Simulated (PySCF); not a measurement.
Compound: CH8GeOSSi.
Cartesian coordinates in Å at the PBE0-D3(BJ)/def2-SVP level; atoms count from 1:
```
atom  x, y, z in Å
C1     1.9729    0.9467    0.1880
S2     0.9341    0.5152    1.6229
Ge3    0.0883   -1.3969    0.9029
O4    -1.0520   -1.0724   -0.4245
Si5   -2.0260    0.2401   -0.7339
H6     2.4855    1.8837    0.4439
H7     1.3641    1.1116   -0.7116
H8     2.7290    0.1733   -0.0073
H9     1.1741   -2.2935    0.2903
H10   -0.6695   -2.0263    2.0807
H11   -2.8039    0.6442    0.4779
H12   -1.2189    1.4125   -1.1955
H13   -2.9716   -0.1512   -1.8179
```

Computed with PySCF at PBE0/pcSseg-1, non-relativistic, on one gas-phase PBE0-D3(BJ)/def2-SVP geometry that isn't relaxed in the solvent. The solvent is an IEF-PCM continuum (cavity from Bondi-type radii × 1.2). Specific hydrogen bonds and non-electrostatic terms are outside this model. Spin–orbit coupling is left out although an atom past zinc is present.

| run | E − E(gas) (kJ/mol) | HOMO (eV) | HOMO–LUMO gap (eV) | dipole (D) |
| --- | --- | --- | --- | --- |
| gas | 0.00 | -7.21 | 7.17 | 1.30 |
| P | -5.92 | -7.18 | 7.19 | 1.47 |
| Q | -11.00 | -7.18 | 7.21 | 1.63 |

Question: The runs were made in benzene and tetrahydrofuran. Which run belongs to which solvent?

Answer: P = benzene, Q = tetrahydrofuran. The dielectric constants are 2.271 (benzene), 7.426 (tetrahydrofuran), and the energy falls further as ε rises. In this model the ground state sees the solvent through ε alone.

Question: How constant is the ratio of the lowering to (ε − 1)/(2ε + 1)?

Answer: 
```csv
solvent,(ε − 1)/(2ε + 1),E − E(gas) (kJ/mol),ratio (kJ/mol),polarisation term (kJ/mol)
benzene,0.229,-5.92,-25.8,-6.26
tetrahydrofuran,0.405,-11.00,-27.1,-12.20
```

The ratio changes by +5.1 % in size from benzene to tetrahydrofuran. The polarisation term is half the interaction of the solute with the induced surface charges.

The run took 15 s on an Arm Neoverse V2 with one thread, no GPU, shared host with 192 logical CPUs at a one-minute load of 73, and the process peaked at 1.1 GiB of memory. This is the whole shielding run at PBE0/pcSseg-1 in tetrahydrofuran, SCF included.
